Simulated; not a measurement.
**Molecular dynamics of BClFH4N**

The input (input.yaml):

```yaml
crystal:
  periodic: [false, false, false]
  atoms:
    - { symbol: B, position_ang: [-0.099084, 0.247269, 0.247235] }
    - { symbol: "N", position_ang: [-0.08995, 0.129276, 1.786783] }
    - { symbol: H, position_ang: [-0.843184, -0.370096, 2.222725] }
    - { symbol: H, position_ang: [0.802976, -0.080717, 2.196376] }
    - { symbol: F, position_ang: [1.098955, 0.049801, -0.316693] }
    - { symbol: Cl, position_ang: [-1.547564, -0.479131, -0.564572] }
    - { symbol: H, position_ang: [-0.311804, 1.636459, 0.237112] }
    - { symbol: H, position_ang: [-0.268445, 1.320937, 1.191433] }
basis:
  gaussian: { orbitals: def2-SVP }
hamiltonian:
  xc: hf
md:
  timestep: 0.5
  n_steps: 200
  ensemble: nve
  temperature: 300.0
  initial_velocities: maxwell_boltzmann
  seed: 5936
```

Launched with:

```bash
$ dft run input.yaml --threads 1 --pin off --max-ram 2048MiB --backend cpu --events-out ev --progress --plain --runs-dir out
```

It starts at the highest image of a converged band. Of that band: Neighbouring images differ by up to 1.8 eV, so the band resolves the path poorly. A vibrational analysis at the climbing image gives one clearly imaginary mode, 1882i cm⁻¹: a first-order saddle point.

Output, in part (one step line in 4, the closing report, with atoms numbered from 0):

```
md step     0: t =     0.00 fs  T =   300.0 K  F+E_penalty+E_count = -17419.45710405 eV  E_kin = 0.232668 eV  conserved = -17419.22443605 eV  (35 SCF iters)
md step     4: t =     2.00 fs  T =   216.9 K  F+E_penalty+E_count = -17419.39149541 eV  E_kin = 0.168184 eV  conserved = -17419.22331112 eV  (26 SCF iters)
md step     8: t =     4.00 fs  T =   178.5 K  F+E_penalty+E_count = -17419.36213780 eV  E_kin = 0.138415 eV  conserved = -17419.22372322 eV  (36 SCF iters)
md step    12: t =     6.00 fs  T =   147.3 K  F+E_penalty+E_count = -17419.33753957 eV  E_kin = 0.114216 eV  conserved = -17419.22332356 eV  (36 SCF iters)
md step    16: t =     8.00 fs  T =   181.8 K  F+E_penalty+E_count = -17419.36496944 eV  E_kin = 0.141011 eV  conserved = -17419.22395801 eV  (36 SCF iters)
md step    20: t =    10.00 fs  T =   166.0 K  F+E_penalty+E_count = -17419.35233388 eV  E_kin = 0.128707 eV  conserved = -17419.22362648 eV  (36 SCF iters)
md step    24: t =    12.00 fs  T =   144.8 K  F+E_penalty+E_count = -17419.33569049 eV  E_kin = 0.112287 eV  conserved = -17419.22340376 eV  (37 SCF iters)
md step    28: t =    14.00 fs  T =   163.3 K  F+E_penalty+E_count = -17419.35067614 eV  E_kin = 0.126626 eV  conserved = -17419.22404991 eV  (37 SCF iters)
md step    32: t =    16.00 fs  T =   120.3 K  F+E_penalty+E_count = -17419.31658466 eV  E_kin = 0.093300 eV  conserved = -17419.22328490 eV  (37 SCF iters)
md step    36: t =    18.00 fs  T =   128.9 K  F+E_penalty+E_count = -17419.32392273 eV  E_kin = 0.099989 eV  conserved = -17419.22393399 eV  (37 SCF iters)
md step    40: t =    20.00 fs  T =   103.1 K  F+E_penalty+E_count = -17419.30311964 eV  E_kin = 0.079950 eV  conserved = -17419.22316957 eV  (35 SCF iters)
md step    44: t =    22.00 fs  T =   159.0 K  F+E_penalty+E_count = -17419.34758176 eV  E_kin = 0.123326 eV  conserved = -17419.22425574 eV  (36 SCF iters)
md step    48: t =    24.00 fs  T =    97.8 K  F+E_penalty+E_count = -17419.29913325 eV  E_kin = 0.075882 eV  conserved = -17419.22325137 eV  (37 SCF iters)
md step    52: t =    26.00 fs  T =    94.4 K  F+E_penalty+E_count = -17419.29686822 eV  E_kin = 0.073180 eV  conserved = -17419.22368821 eV  (37 SCF iters)
md step    56: t =    28.00 fs  T =   132.6 K  F+E_penalty+E_count = -17419.32593347 eV  E_kin = 0.102877 eV  conserved = -17419.22305611 eV  (37 SCF iters)
md step    60: t =    30.00 fs  T =   324.5 K  F+E_penalty+E_count = -17419.47500738 eV  E_kin = 0.251640 eV  conserved = -17419.22336692 eV  (37 SCF iters)
md step    64: t =    32.00 fs  T =   604.5 K  F+E_penalty+E_count = -17419.69280570 eV  E_kin = 0.468814 eV  conserved = -17419.22399191 eV  (35 SCF iters)
md step    68: t =    34.00 fs  T =   970.4 K  F+E_penalty+E_count = -17419.97551992 eV  E_kin = 0.752622 eV  conserved = -17419.22289743 eV  (35 SCF iters)
md step    72: t =    36.00 fs  T =  1558.8 K  F+E_penalty+E_count = -17420.43357776 eV  E_kin = 1.208955 eV  conserved = -17419.22462248 eV  (35 SCF iters)
md step    76: t =    38.00 fs  T =  2065.4 K  F+E_penalty+E_count = -17420.82546970 eV  E_kin = 1.601821 eV  conserved = -17419.22364842 eV  (36 SCF iters)
md step    80: t =    40.00 fs  T =  2561.1 K  F+E_penalty+E_count = -17421.21156636 eV  E_kin = 1.986301 eV  conserved = -17419.22526542 eV  (36 SCF iters)
md step    84: t =    42.00 fs  T =  2797.5 K  F+E_penalty+E_count = -17421.39400961 eV  E_kin = 2.169595 eV  conserved = -17419.22441468 eV  (36 SCF iters)
md step    88: t =    44.00 fs  T =  2918.3 K  F+E_penalty+E_count = -17421.48747101 eV  E_kin = 2.263347 eV  conserved = -17419.22412415 eV  (36 SCF iters)
md step    92: t =    46.00 fs  T =  2993.7 K  F+E_penalty+E_count = -17421.54581017 eV  E_kin = 2.321769 eV  conserved = -17419.22404094 eV  (37 SCF iters)
md step    96: t =    48.00 fs  T =  3087.2 K  F+E_penalty+E_count = -17421.61795430 eV  E_kin = 2.394347 eV  conserved = -17419.22360712 eV  (38 SCF iters)
md step   100: t =    50.00 fs  T =  3147.6 K  F+E_penalty+E_count = -17421.66610856 eV  E_kin = 2.441160 eV  conserved = -17419.22494854 eV  (36 SCF iters)
md step   104: t =    52.00 fs  T =  3007.3 K  F+E_penalty+E_count = -17421.55630129 eV  E_kin = 2.332321 eV  conserved = -17419.22398005 eV  (37 SCF iters)
md step   108: t =    54.00 fs  T =  2800.0 K  F+E_penalty+E_count = -17421.39607561 eV  E_kin = 2.171547 eV  conserved = -17419.22452850 eV  (38 SCF iters)
md step   112: t =    56.00 fs  T =  2572.3 K  F+E_penalty+E_count = -17421.21806987 eV  E_kin = 1.994981 eV  conserved = -17419.22308880 eV  (37 SCF iters)
md step   116: t =    58.00 fs  T =  2547.7 K  F+E_penalty+E_count = -17421.19971428 eV  E_kin = 1.975881 eV  conserved = -17419.22383366 eV  (37 SCF iters)
md step   120: t =    60.00 fs  T =  2623.2 K  F+E_penalty+E_count = -17421.25809398 eV  E_kin = 2.034422 eV  conserved = -17419.22367157 eV  (38 SCF iters)
md step   124: t =    62.00 fs  T =  2742.2 K  F+E_penalty+E_count = -17421.35118941 eV  E_kin = 2.126744 eV  conserved = -17419.22444582 eV  (37 SCF iters)
md step   128: t =    64.00 fs  T =  2738.8 K  F+E_penalty+E_count = -17421.34864498 eV  E_kin = 2.124084 eV  conserved = -17419.22456054 eV  (37 SCF iters)
md step   132: t =    66.00 fs  T =  2659.9 K  F+E_penalty+E_count = -17421.28690588 eV  E_kin = 2.062947 eV  conserved = -17419.22395850 eV  (37 SCF iters)
md step   136: t =    68.00 fs  T =  2592.1 K  F+E_penalty+E_count = -17421.23422132 eV  E_kin = 2.010329 eV  conserved = -17419.22389241 eV  (37 SCF iters)
md step   140: t =    70.00 fs  T =  2620.9 K  F+E_penalty+E_count = -17421.25597033 eV  E_kin = 2.032632 eV  conserved = -17419.22333803 eV  (37 SCF iters)
md step   144: t =    72.00 fs  T =  2731.1 K  F+E_penalty+E_count = -17421.34251373 eV  E_kin = 2.118113 eV  conserved = -17419.22440084 eV  (37 SCF iters)
md step   148: t =    74.00 fs  T =  2810.5 K  F+E_penalty+E_count = -17421.40344838 eV  E_kin = 2.179710 eV  conserved = -17419.22373866 eV  (37 SCF iters)
md step   152: t =    76.00 fs  T =  2909.7 K  F+E_penalty+E_count = -17421.48148845 eV  E_kin = 2.256645 eV  conserved = -17419.22484382 eV  (36 SCF iters)
md step   156: t =    78.00 fs  T =  2870.5 K  F+E_penalty+E_count = -17421.45020698 eV  E_kin = 2.226232 eV  conserved = -17419.22397528 eV  (36 SCF iters)
md step   160: t =    80.00 fs  T =  2792.1 K  F+E_penalty+E_count = -17421.38943118 eV  E_kin = 2.165414 eV  conserved = -17419.22401767 eV  (36 SCF iters)
md step   164: t =    82.00 fs  T =  2737.1 K  F+E_penalty+E_count = -17421.34637105 eV  E_kin = 2.122804 eV  conserved = -17419.22356755 eV  (37 SCF iters)
md step   168: t =    84.00 fs  T =  2834.5 K  F+E_penalty+E_count = -17421.42207077 eV  E_kin = 2.198359 eV  conserved = -17419.22371140 eV  (38 SCF iters)
md step   172: t =    86.00 fs  T =  2965.4 K  F+E_penalty+E_count = -17421.52431104 eV  E_kin = 2.299878 eV  conserved = -17419.22443334 eV  (36 SCF iters)
md step   176: t =    88.00 fs  T =  3008.5 K  F+E_penalty+E_count = -17421.55747159 eV  E_kin = 2.333262 eV  conserved = -17419.22420970 eV  (36 SCF iters)
md step   180: t =    90.00 fs  T =  2960.5 K  F+E_penalty+E_count = -17421.52091455 eV  E_kin = 2.296075 eV  conserved = -17419.22483995 eV  (36 SCF iters)
md step   184: t =    92.00 fs  T =  2821.3 K  F+E_penalty+E_count = -17421.41183139 eV  E_kin = 2.188113 eV  conserved = -17419.22371789 eV  (37 SCF iters)
md step   188: t =    94.00 fs  T =  2696.4 K  F+E_penalty+E_count = -17421.31574377 eV  E_kin = 2.091203 eV  conserved = -17419.22454051 eV  (37 SCF iters)
md step   192: t =    96.00 fs  T =  2519.1 K  F+E_penalty+E_count = -17421.17707169 eV  E_kin = 1.953751 eV  conserved = -17419.22332069 eV  (37 SCF iters)
md step   196: t =    98.00 fs  T =  2495.7 K  F+E_penalty+E_count = -17421.15946827 eV  E_kin = 1.935538 eV  conserved = -17419.22393041 eV  (38 SCF iters)
md step   200: t =   100.00 fs  T =  2578.6 K  F+E_penalty+E_count = -17421.22374304 eV  E_kin = 1.999830 eV  conserved = -17419.22391345 eV  (36 SCF iters)
Total energy: -17421.22374304 eV, -640.2181640273 hartree
Atom 0 at     0.026189    -0.257380     0.435530 Å, force    -3.318820     0.322257     0.190131 eV/Å
Atom 1 at    -0.035056    -0.445341     1.840362 Å, force     1.894175    -1.739702    -1.570379 eV/Å
Atom 2 at    -0.767871    -1.092754     2.110778 Å, force     0.412551     0.491484     0.183808 eV/Å
Atom 3 at     0.905176    -0.889072     1.921724 Å, force    -1.232612     0.573529     1.366293 eV/Å
Atom 4 at     1.121791     0.096119    -0.144067 Å, force     0.417267     0.070238    -0.693337 eV/Å
Atom 5 at    -1.589647    -0.467561    -0.512612 Å, force     1.827425     0.282177     0.523465 eV/Å
Atom 6 at    -0.726184     8.475721    -2.750515 Å, force     0.383871     0.367293     0.560399 eV/Å
Atom 7 at    -1.088244     8.129552    -3.279153 Å, force    -0.383858    -0.367276    -0.560379 eV/Å
Dipole moment:     0.196019    -0.352469     0.333025 e Å
```

All steps were run. The conserved energy stayed within 0.25 meV per atom of its start (net change 0.065 meV per atom), so the integration is sound. The kinetic energy rose, since the run started high on the potential surface and went downhill. It ends in pieces (BClFH2N + H2), so much of that is their flight and rotation, not heat. A run of 0.1 ps of so small a system gives no equilibrium averages. The orbitals stay closed-shell, which can raise the energy where a bond breaks towards radicals; this wasn't checked here.

Between its relaxed ends the band would form B1–H7, N2–H8 and break H7–H8. These pairs go: B1–H7 1.41 → 9.33 Å, N2–H8 1.34 → 10.04 Å, H7–H8 1.01 → 0.73 Å. In the last frame they stand as before the step (other bonds may differ from the relaxed reactants and products). It ends as BClFH2N + H2. Pairs count as bonded within 1.25 times the sum of covalent radii (0.12 Å more for H–H).

Last frame:

```xyz
8
Properties=species:S:1:pos:R:3
B 0.026 -0.257 0.435
N -0.035 -0.445 1.840
H -0.768 -1.093 2.111
H 0.905 -0.889 1.922
F 1.122 0.096 -0.144
Cl -1.590 -0.468 -0.513
H -0.726 8.476 -2.751
H -1.088 8.130 -3.279
```

Time of the run: 3.1 min on 1 thread of Arm Neoverse V2, on a shared host, peak memory 0.16 GiB.
